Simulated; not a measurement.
Consider the isomerisation: `NCC([SiH3])S` → `C[Si](C)(N)S`.

Calculated with an electronic-structure code (gas phase, PBE0-D4/def2-TZVP geometries, no zero-point term in ΔE). CCSD(T)/CBS adds triple-zeta CCSD(T) − MP2 to the extrapolated MP2 energy (def2 sets, frozen cores). DFT in def2-TZVPP. One conformer a species, not always the lowest.

`NCC([SiH3])S`:

Z-matrix (Å, degrees):
```
C
C 1 1.520
N 1 1.451 2 109.7
H 1 1.095 2 108.1 3 -117.5
H 1 1.100 2 109.6 3 125.9
S 2 1.820 1 113.1 3 -71.6
Si 2 1.892 1 112.4 3 52.9
H 2 1.095 1 109.6 3 173.0
H 3 1.013 1 109.9 2 71.3
H 3 1.011 1 111.3 2 -170.1
H 6 1.344 2 98.0 1 86.9
H 7 1.484 2 111.3 1 -81.9
H 7 1.488 2 110.2 1 40.5
H 7 1.488 2 108.2 1 159.2
```

`C[Si](C)(N)S`:

Z-matrix (Å, degrees):
```
C
Si 1 1.862
H 1 1.093 2 110.8
H 1 1.093 2 110.6 3 -120.4
H 1 1.093 2 110.9 3 119.4
C 2 1.862 1 112.2 3 177.9
N 2 1.717 1 108.7 3 57.5
S 2 2.166 1 109.2 3 -60.8
H 6 1.093 2 110.9 1 -177.8
H 6 1.093 2 110.6 1 -57.4
H 6 1.093 2 110.9 1 62.8
H 7 1.008 2 119.4 1 -48.1
H 7 1.008 2 119.5 1 170.6
H 8 1.344 2 95.6 1 -61.5
```

```
       species  PBE-D4 energy (Eh)
`NCC([SiH3])S`          -823.63422
`C[Si](C)(N)S`          -823.74226
```

Task: Work out ΔE.

Result: ΔE = (-823.74226) − (-823.63422) = -0.10804 Eh = -283.7 kJ/mol. CCSD(T)/CBS gives -293.0 kJ/mol.

Largest T1 diagnostic among the species: 0.011.

From PBE to PBE0 (25 % exact exchange), in def2-TZVPP and without D4, ΔE moves by −6.1 kJ/mol.

Wall times of runs on species here (14 atoms): PBE-D4/def2-TZVPP single point (2 runs), 3.6 to 3.9 s each; PBE0-D4/def2-TZVPP single point (2 runs), 4.5 to 4.9 s each; PBE0-D4/def2-TZVP relaxation (2 runs), 62 s to 2.1 min each; PBE0-D4/def2-TZVP vibrational analysis, 4.2 min; CCSD(T)/def2-TZVPP single point (2 runs), 7.1 to 15 min each. They ran on 4 threads of Arm Neoverse V1 or Intel Xeon Platinum 8488C. The hosts were shared, and the program was a development build.
